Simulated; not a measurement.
Np+, configuration [Rn] 5f4 6d1 7s1 (the NIST ground configuration). All-electron calculation, Dirac Kohn-Sham, LDA (Slater exchange, Perdew-Wang correlation), spin-unpolarised, spherical densities, point nucleus; open shells fill j = l - 1/2 first. Program: a radial shooting solver on a logarithmic mesh with Libxc functionals.

Spin-orbit splittings of the eigenvalues, e(l+1/2) - e(l-1/2), with zeta = 2 splitting/(2l+1) and mean radii in bohr:

\begin{tabular}{lrrrrr}
shell & occ. & splitting (eV) & zeta (eV) & <r> j=l-1/2 & <r> j=l+1/2 \\ \hline
2p & 6 & 4038 & 2692 & 0.04495 & 0.05532 \\
3p & 6 & 933.0 & 622.0 & 0.1360 & 0.1546 \\
3d & 10 & 188.2 & 75.27 & 0.1332 & 0.1387 \\
4p & 6 & 244.8 & 163.2 & 0.3127 & 0.3496 \\
4d & 10 & 44.86 & 17.94 & 0.3458 & 0.3568 \\
4f & 14 & 11.80 & 3.372 & 0.3449 & 0.3503 \\
5p & 6 & 59.10 & 39.40 & 0.6785 & 0.7583 \\
5d & 10 & 8.771 & 3.508 & 0.8470 & 0.8752 \\
5f & 4 & 0.9613 & 0.2747 & 1.390 & 1.437 \\
6p & 6 & 9.650 & 6.434 & 1.609 & 1.854 \\
6d & 1 & 0.6095 & 0.2438 & 2.849 & 2.995 \\
\end{tabular}

Run time: the run behind this needed 0.18 s of wall time on one thread (processor not recorded).
